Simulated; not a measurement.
The gradient vanishes at this geometry of Ge2H4 (point group Cs).

```xyz
6

Ge    -0.1557     0.0000    -0.5762
Ge    -0.4504     0.0000     1.9201
H      1.2729     0.0000    -1.1815
H     -0.9041     1.2348    -1.1608
H     -0.9041    -1.2348    -1.1608
H      1.1413     0.0000     2.1591
```
Charge 0, spin multiplicity 1.

Q: Is this stationary point a minimum or a saddle point for PBE/def2-TZVP, restricted as run? Give the evidence from the Hessian.

A: First-order saddle, 131i cm⁻¹. Harmonic wavenumbers (cm⁻¹): 131i, 224, 314, 365, 609, 751, 840, 842, 1851, 2022, 2033, 2059. The lowest imaginary mode moves mainly H6, H4, H5. Stepping along it and relaxing lowers the energy by 0.41 kcal/mol: the network is kept, and the end is three-dimensional, 5 bonds (1 Ge with 2 neighbours, 1 Ge with 4 neighbours), SMILES [GeH][GeH3] (that point against this one: another conformation, H–Ge–Ge–H torsions 56/61/178° against 0/123°), and the point group is then Cs (very flat minimum (lowest mode 16 cm⁻¹; its symmetry is not resolved)). Another start of this set ends 3.59 kcal/mol lower than the final point ([GeH2]=[GeH2]; C2h).
